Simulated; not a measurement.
Start from `CSC[SiH3]` and change one atom or group to get `COCSC`.

PBE0-D4/def2-TZVP geometries, multiplicity 1. Each molecule was computed in one conformer, which needn't be the lowest.

| property | `CSC[SiH3]` |
| --- | --- |
| size of the dipole moment (ωB97M-V/def2-TZVPP) / D | 1.83 |
| LUMO energy (PBE0/def2-TZVPP) / eV | 0.44 |
| HOMO–LUMO gap (PBE0/def2-TZVPP) / eV | 6.83 |
| HOMO energy (PBE0/def2-TZVPP) / eV | -6.39 |
| HOMO–LUMO gap (PBE/def2-TZVPP) / eV | 4.73 |
| ideal-gas entropy at 298 K and 1 bar (rigid rotor, harmonic PBE0-D4/def2-TZVP) / J/(mol·K) | 348 |

(1) What does the change do to each property? (Best estimate.)

Answers

(1) The program gave:
| property | `COCSC` | shift |
| --- | --- | --- |
| size of the dipole moment (ωB97M-V/def2-TZVPP) / D | 0.42 | -1.41 |
| LUMO energy (PBE0/def2-TZVPP) / eV | 0.98 | 0.54 |
| HOMO–LUMO gap (PBE0/def2-TZVPP) / eV | 7.54 | 0.71 |
| HOMO energy (PBE0/def2-TZVPP) / eV | -6.56 | -0.17 |
| HOMO–LUMO gap (PBE/def2-TZVPP) / eV | 5.35 | 0.62 |
| ideal-gas entropy at 298 K and 1 bar (rigid rotor, harmonic PBE0-D4/def2-TZVP) / J/(mol·K) | 346 | -2 |

With PBE0 the HOMO falls by 0.17 eV and the LUMO rises by 0.54 eV, so the gap widens by about 0.71 eV. PBE moves the HOMO by -0.17 eV and ωB97M-V by -0.18 eV. The zero-point energy changes by 49.3 kJ/mol with +3 modes. Dipoles are sizes alone; their direction can turn. Modes under 60 cm⁻¹, often nearly free rotors, make the harmonic entropy too high.

Positive LUMOs are unbound, so they and the gaps depend on the basis.

Wall-clock times of runs on species here (12 to 13 atoms): PBE0-D4/def2-TZVPP single point (2 runs), 3.1 to 3.5 s each; B97M-V/def2-TZVPP single point (2 runs), 9 to 10 s each; wB97M-V/def2-TZVPP single point (2 runs), 12 to 14 s each; PBE0-D4/def2-TZVP relaxation (2 runs), 16 to 35 s each; PBE0-D4/def2-TZVP vibrational analysis (2 runs), 2.2 to 3.2 min each. They ran on 4 threads of Arm Neoverse V1 or Arm Neoverse V2. The hosts were shared, and the program was a development build.
